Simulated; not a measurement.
Ideal-gas functions of C2H3FSi, SMILES `F[SiH]1C=C1` at 600 K and 1 bar, from a frequency run at PBE0-D4/def2-TZVP.

Molar mass 74.13 g/mol, point group Cs (symmetry number 1), electronic degeneracy 1, moments of inertia 28.492, 110.954, 112.441 u Å². Harmonic wavenumbers (cm⁻¹, unscaled): 281, 295, 627, 676, 752, 772, 853, 930, 979, 1013, 1173, 1513, 2289, 3191, 3211.

Use S(trans) = R[1.5 ln M + 2.5 ln T − 1.1517]; rotational temperatures θ = 24.2544 K / I; S(rot) = R[ln(√π/σ · √(T³/θAθBθC)) + 1.5]; for each mode x = 1.438777 ν̃/T, S = R[x/(eˣ − 1) − ln(1 − e⁻ˣ)] and H = RT x/(eˣ − 1); 1 cm⁻¹ = 0.0119627 kJ/mol; R = 8.31446 J/(mol·K).

Task: By hand: the entropy, in J/(mol·K).

Result: Translation 177.1. Rotation: θ = 0.8513, 0.2186, 0.2157 K, giving 110.4. Vibration, mode by mode: 11.75, 11.36, 5.67, 5.15, 4.45, 4.29, 3.68, 3.18, 2.90, 2.72, 2.01, 1.05, 0.22, 0.03, 0.03, in all 58.5. Electronic 0.0. Sum 346.0 J/(mol·K).

Task: By hand: H − E and G − E in kJ/mol, counted from the electronic energy.

Result: Zero-point energy ½ × 18555 × 0.0119627 = 111.0; thermal vibration 21.4; translation, rotation and pV give 4 RT = 20.0. H − E = 152.4 kJ/mol, and G − E = 152.4 − 600 × 346.0/1000 = -55.2 kJ/mol.

Vibration gives 17 % of the entropy.

Wall times of runs on this molecule (7 atoms): PBE0-D4/def2-TZVP relaxation, 10 s; PBE0-D4/def2-TZVP vibrational analysis, 44 s. They ran on 2 threads of Intel Xeon 6975P-C. The hosts were shared with other jobs. The program was a development build.
